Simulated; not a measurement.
A set of 12 reactions (ligand exchange), with CCSD(T)/CBS values in kJ/mol:

```json
{"reaction": "`S[CH2][GeH3]` + `O[Si](F)(Cl)Cl` → `F[Si](Cl)(Cl)[O][GeH3]` + CH₃SH", "ΔE": "-59.4"}
{"reaction": "`[AlH2][C@H]1C[Si@@H]1S` + CH₃OH → `C[O][AlH2]` + `S[SiH]1CC1`", "ΔE": "-109.2"}
{"reaction": "`C[SiH](S)O[SiH3]` + `[OH][In]([SH])[Cl]` → `[SiH3][O][In]([SH])[Cl]` + `C[SiH](O)S`", "ΔE": "1.8"}
{"reaction": "`BC(B)(C)F` + `CCN[SiH2]Cl` → `BN(CC)[SiH2]Cl` + `BC(C)F`", "ΔE": "-135.5"}
{"reaction": "`[NH2][AlH][CH]([SiH3])Cl` + `N=C=O` → `O=C=N[SiH3]` + `[NH2][AlH][CH2]Cl`", "ΔE": "-82.8"}
{"reaction": "`[SeH][SiH2][TeH]` + `N[SiH3]` → `[SiH3]N[SiH2][SeH]` + H₂Te", "ΔE": "-3.4"}
{"reaction": "`[OH][GeH2][I]` + H–F → `[OH][GeH2][F]` + HI", "ΔE": "20.6"}
{"reaction": "`BC([SiH3])[SiH2]F` + `C[SiH2]O` → `C[SiH2]O[SiH2]F` + `BC[SiH3]`", "ΔE": "-110.3"}
{"reaction": "`BN([SiH3])CC` + `OCF` → `BOCF` + `CCN[SiH3]`", "ΔE": "12.4"}
{"reaction": "`CO[SiH2]SC` + `N[SiH2]F` → `CO[SiH2]N[SiH2]F` + CH₃SH", "ΔE": "-0.2"}
{"reaction": "`BC([SiH3])[SiH2]F` + `[OH][GeH3]` → `F[SiH2][O][GeH3]` + `BC[SiH3]`", "ΔE": "-107.7"}
{"reaction": "`BC[SiH](N)Cl` + H₂S → `N[SiH](S)Cl` + `BC`", "ΔE": "-42.8"}
```

Program: an electronic-structure code. Geometries: PBE0-D4/def2-TZVP. ΔE: electronic, gas phase. CCSD(T)/CBS is the MP2 limit (def2-TZVPP, def2-QZVPP) plus CCSD(T) − MP2 in def2-TZVPP, frozen cores. This one scheme is used for every species. Functionals use def2-TZVPP. B3LYP here is the variant with VWN-RPA as its local correlation; programs differ in this. Elements past krypton have def2 core potentials. For Ge, I, In, Se, Te outer-core shells are correlated without core-valence functions, which leaves a few kJ/mol of doubt a bond. Scalar relativity is left out up to krypton. One conformer a species, not always the lowest. Close contacts that the SMILES don't draw, and that count in the energies: Cl···Al 2.70 Å in `[NH2][AlH][CH2]Cl`.

Give the mean, mean absolute and largest difference (level minus CCSD(T)/CBS, kJ/mol) for: PBE0-D4, B3LYP-D4, ωB97M-V, B2PLYP, PBE, B3LYP, SCS-MP2/def2-TZVPP, CCSD/def2-TZVPP, CCSD(T)/def2-TZVPP, HF/def2-QZVPP, MP2/def2-QZVPP, SCS-MP2/def2-QZVPP, MP2/CBS(def2), CCSD/CBS(def2). (An estimate is asked.)

The calculation gave: 
```json
{"level": "PBE0-D4", "mean": "5.1", "mean absolute": "5.5", "largest": "16.5"}
{"level": "B3LYP-D4", "mean": "-3.7", "mean absolute": "4.7", "largest": "-8.3"}
{"level": "ωB97M-V", "mean": "-0.9", "mean absolute": "3.1", "largest": "-9.3"}
{"level": "B2PLYP", "mean": "-5.9", "mean absolute": "6.0", "largest": "-11.8"}
{"level": "PBE", "mean": "5.9", "mean absolute": "7.7", "largest": "24.1"}
{"level": "B3LYP", "mean": "-7.2", "mean absolute": "7.4", "largest": "-14.5"}
{"level": "SCS-MP2/def2-TZVPP", "mean": "-5.5", "mean absolute": "5.6", "largest": "-10.2"}
{"level": "CCSD/def2-TZVPP", "mean": "-5.2", "mean absolute": "5.8", "largest": "-11.8"}
{"level": "CCSD(T)/def2-TZVPP", "mean": "-2.4", "mean absolute": "3.1", "largest": "-9.9"}
{"level": "HF/def2-QZVPP", "mean": "-21.3", "mean absolute": "21.3", "largest": "-34.3"}
{"level": "MP2/def2-QZVPP", "mean": "0.6", "mean absolute": "1.7", "largest": "4.3"}
{"level": "SCS-MP2/def2-QZVPP", "mean": "-4.6", "mean absolute": "4.6", "largest": "-7.6"}
{"level": "MP2/CBS(def2)", "mean": "1.9", "mean absolute": "2.9", "largest": "9.1"}
{"level": "CCSD/CBS(def2)", "mean": "-2.8", "mean absolute": "2.8", "largest": "-4.5"}
```

The largest T1 diagnostic in the set is 0.018, for `N=C=O` (customary mark 0.02).

CCSD(T)/CBS is a level of theory with its own doubt, and the functionals carry their triple-zeta basis error, so these figures describe this set and don't rank the functionals.

Wall times of runs on species here (2 to 15 atoms): PBE0-D4/def2-TZVPP single point (45 runs), 0.15 to 12 s each on 2 to 4 threads, plus one NVIDIA H100 GPU for 4 of the runs; B97M-V/def2-TZVPP single point (36 runs), 0.45 to 22 s each on 2 to 4 threads, plus one NVIDIA H100 GPU for 2 of the runs; wB97M-V/def2-TZVPP single point (45 runs), 0.55 to 26 s each on 2 to 4 threads, plus one NVIDIA H100 GPU for 4 of the runs; MP2/def2-QZVPP single point (31 runs), 4 to 62 s each on 2 to 4 threads, plus one NVIDIA H100 GPU for 4 of the runs; PBE0-D4/def2-TZVP relaxation (45 runs), 0.6 s to 6.5 min each on 2 to 4 threads, plus one NVIDIA H100 GPU for 5 of the runs; PBE0-D4/def2-TZVP vibrational analysis (36 runs), 1.2 s to 7.2 min each on 2 to 4 threads, plus one NVIDIA H100 GPU for 2 of the runs. They ran on various AMD EPYC, Arm Neoverse and Intel Xeon processors (where recorded). Some hosts and some GPUs were shared, so the times are rough. The program was a development build.
